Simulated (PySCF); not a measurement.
Labels have come off several samples. The candidates:

A. SMILES C=CCC(=O)/C=C/[SiH](C)C
B. 4-methylbenzyl alcohol (SMILES Cc1ccc(CO)cc1)
C. `InChI=1S/C5H15PSi/c1-5(2,3)4-7-6/h4,6-7H2,1-3H3`
D. `C=C[Si@H](Cl)C(=C)O[SiH3]`

Spectrum 1. 1H NMR (300 MHz, computed): δ 4.51 (m, 2H), 1.07 (s, 9H), 0.96 (m, 2H), 0.92 (m, 2H). 13C{1H} NMR (computed): δ 34.3 (CH3), 33.4 (CH2), 31.8 (C).

Spectrum 2. 1H NMR (300 MHz, computed): δ 6.61 (m, 1H), 6.36 (m, 1H), 6.27 (m, 1H), 5.37 (d, 1H), 5.25 (m, 1H), 5.11 (m, 1H), 4.96 (s, 3H). 13C{1H} NMR (computed): δ 168.9 (C), 144.9 (CH2), 142.4 (CH), 108.2 (CH2).

Spectrum 3. 1H NMR (300 MHz, computed): δ 7.75 (m, 1H), 7.07 (d, 1H), 6.02 (m, 1H), 5.69 (m, 1H), 5.57 (m, 1H), 4.59 (m, 1H), 3.17 (d, 2H), 0.21 (d, 6H). 13C{1H} NMR (computed): δ 196.6 (C), 156.6 (CH), 146.3 (CH), 141.8 (CH), 127.6 (CH2), 56.2 (CH2), -2.5 (CH3).

Spectrum 4. 1H NMR (300 MHz, computed): δ 7.63 (m, 2H), 7.52 (m, 2H), 4.78 (s, 2H), 2.52 (s, 3H), 0.18 (br s, 1H). 13C{1H} NMR (computed): δ 145.0 (C), 143.4 (C), 135.3 (CH), 134.8 (CH), 72.0 (CH2), 24.0 (CH3).

Theoretical values (PySCF): GIAO PBE0/pcSseg-1 shieldings, geometry: GFN2-xTB. One averaged value for each set of equivalent atoms, a single conformation, no solvent, non-relativistic Hamiltonian.

Chemical shifts δ = σref − σ; TMS for 1H (31.72 ppm) and 13C (186.93 ppm), all at this level. Splittings of carbon signals by F and P are missing where no couplings were computed. Where no couplings were computed, multiplicities follow the n + 1 count of equivalent neighbours, and m marks all less simple cases (inequivalent or close neighbours, rings, F or P nearby). Shifts are as computed. Against solution values, carbons near 30 ppm lie about +3 ppm off and those near 130 ppm about +5 ppm. Of 1211 compounds with measured shifts, 218 miss one by over three times the rms of a fit or turn the order of signals round; such compounds aren't used in these exercises. OH and NH positions are gas-phase values without hydrogen bonding to other molecules.

Question: Match each spectrum to its structure.

Answer: 1–C, 2–D, 3–A, 4–B.

- Spectrum 1 (C): 3 13C signals; δC 34.3 is a methyl carbon; δC 31.8 is a quaternary sp3 carbon.
- Spectrum 2 (D): 4 13C signals; δC 168.9 is an alkene carbon bearing oxygen; δC 144.9 is a terminal =CH2 carbon.
- Spectrum 3 (A): 7 13C signals; δC 196.6 is a ketone carbonyl carbon; δC 156.6 is a β carbon of a C=C–C=O unit.
- Spectrum 4 (B): 6 13C signals; δC 135.3 is an aromatic CH; δC 134.8 is an aromatic CH.

Run times: 4 timed runs behind this (PBE0/pcSseg-1 NMR shielding; inputs of 17 to 24 atoms) needed 35 s to 3.4 min of wall time each, on one thread of Arm Neoverse V1 or Intel Xeon at 2.5 GHz (where recorded). Some hosts were shared, so the times are rough.
